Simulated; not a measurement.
Consider the substitution at a C–C bond: `CCCC(OC)OC` + `OCF` → `CCCOCF` + `COCOC`.

Gas-phase electronic energies from the program, PBE0-D4/def2-TZVP geometries. CCSD(T)/CBS adds triple-zeta CCSD(T) − MP2 to the extrapolated MP2 energy (def2 sets, frozen cores). DFT in def2-TZVPP. Each species was taken in one conformer, which may not be the lowest.

`CCCC(OC)OC`:

Cartesian coordinates in Å:
```
C 1.220 -1.893 2.278
C 0.712 -0.622 1.621
C 0.169 -0.866 0.224
C -0.333 0.389 -0.455
O -1.436 0.844 0.245
C -1.900 2.104 -0.177
O -0.720 0.146 -1.788
C 0.327 0.239 -2.715
H 1.607 -1.698 3.281
H 2.026 -2.347 1.694
H 0.422 -2.634 2.368
H 1.523 0.115 1.571
H -0.074 -0.172 2.234
H -0.663 -1.576 0.250
H 0.949 -1.308 -0.406
H 0.454 1.170 -0.462
H -2.716 2.383 0.489
H -1.105 2.859 -0.105
H -2.267 2.071 -1.207
H 0.824 1.219 -2.664
H -0.107 0.116 -3.707
H 1.086 -0.540 -2.569
```

`OCF`:

Cartesian coordinates in Å:
```
O 0.489 -0.928 -0.264
C -0.309 0.128 0.086
F -0.194 1.161 -0.824
H 1.410 -0.689 -0.127
H -0.054 0.551 1.065
H -1.342 -0.222 0.063
```

`CCCOCF`:

Cartesian coordinates in Å:
```
C -1.752 1.494 -0.101
C -1.135 0.150 -0.443
C 0.248 0.002 0.141
O 0.762 -1.272 -0.215
C 2.056 -1.479 0.155
F 2.173 -1.622 1.527
H -1.837 1.629 0.981
H -1.151 2.320 -0.491
H -2.754 1.586 -0.524
H -1.075 0.021 -1.528
H -1.761 -0.664 -0.065
H 0.217 0.099 1.233
H 0.918 0.785 -0.246
H 2.387 -2.413 -0.304
H 2.705 -0.637 -0.121
```

`COCOC`:

Cartesian coordinates in Å:
```
C -0.171 1.740 0.658
O -0.256 1.027 -0.554
C 0.741 0.067 -0.696
O 0.634 -0.993 0.199
C -0.498 -1.800 -0.029
H -0.963 2.488 0.647
H 0.799 2.247 0.748
H -0.304 1.085 1.524
H 1.732 0.502 -0.516
H 0.661 -0.287 -1.732
H -0.461 -2.617 0.692
H -0.484 -2.219 -1.045
H -1.429 -1.241 0.105
```

Question: Is it downhill or uphill in electronic energy at CCSD(T)/CBS, and by how much? (An estimate is asked.)

Answer: the program gave: Uphill: ΔE = +10.0 kcal/mol.

Question: What do these levels give: BHLYP-D4, ωB97X-V, B2PLYP, HF/def2-TZVPP, MP2/def2-TZVPP, MP2/CBS(def2)? (Best estimate.)

Answer: The calculation gave: BHLYP-D4 8.4, ωB97X-V 8.6, B2PLYP 7.9, HF/def2-TZVPP 6.1, MP2/def2-TZVPP 10.7, MP2/CBS(def2) 11.1 kcal/mol.

Largest T1 diagnostic among the species: 0.011.

The D4 term adds +1.6 kcal/mol with B3LYP and +1.0 kcal/mol with PBE0; it sums over pairs of atoms, weighted by their polarisabilities, and B3LYP, whose exchange is more repulsive, gets the larger term. Leaving LDA and LC-ωPBE aside and taking each functional with its dispersion term where it has one, the values, not all of them listed here, spread over 2.2 kcal/mol, from BLYP-D4 to PBE-QIDH. LDA lies +1.9 kcal/mol from PBE without D4. From PBE to PBE0 (25 % exact exchange), in def2-TZVPP and without D4, ΔE moves by +0.7 kcal/mol.

B3LYP here is the variant with VWN-RPA as its local correlation; programs differ in this.

Wall times of runs on species here (6 to 22 atoms): BLYP-D4/def2-TZVPP single point (4 runs), 0.75 to 4.2 s each on 2 to 4 threads, plus one NVIDIA H100 GPU for one of the runs; PBE0-D4/def2-TZVPP single point (4 runs), 0.9 to 5.5 s each on 2 to 4 threads, plus one NVIDIA H100 GPU for one of the runs; LC-wPBE/def2-TZVPP single point (2 runs), 3.2 to 6 s each on 2 to 4 threads, plus one NVIDIA H100 GPU for one of the runs; wB97X-V/def2-TZVPP single point (4 runs), 2.6 to 9.5 s each on 2 to 4 threads, plus one NVIDIA H100 GPU for one of the runs; CCSD(T)/def2-TZVPP single point (4 runs), 7.5 s to 23 min each on 2 to 4 threads, plus one NVIDIA H100 GPU for one of the runs; PBE0-D4/def2-TZVP vibrational analysis (3 runs), 24 s to 4.2 min each on 2 to 4 threads. They ran on AMD EPYC 7R13 or Arm Neoverse V2 (where recorded). Some hosts and some GPUs were shared, and the program was a development build.
